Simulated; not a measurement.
Correlation energies from several functionals, in hartree. Species: Zn+ [Ar] 3d10 4s1; Sn2+ [Kr] 4d10 5s2. Calculated with a radial shooting solver on a logarithmic mesh with Libxc functionals: non-relativistic Kohn-Sham, PBE, spin-polarised, spherical densities, point nucleus. Every spin shell is full or empty, so the densities are truly spherical. Functionals are evaluated on that one density, not self-consistently.

functional      Zn+     Sn2+
PW92        -2.6072  -4.6736
PZ          -2.6023  -4.6721
Wigner      -1.5241  -2.5802
PBE         -1.3756  -2.5972
LYP         -1.3971  -2.4754
PW91        -1.4945  -2.8085
OP (B88)    -1.3488  -2.4048
B95         -1.6468  -3.1791
Tao-Mo      -1.3119  -2.5108

Of two timed runs behind this, the shorter took 0.25 s of wall time and the longer 0.26 s, on one thread (processor not recorded).
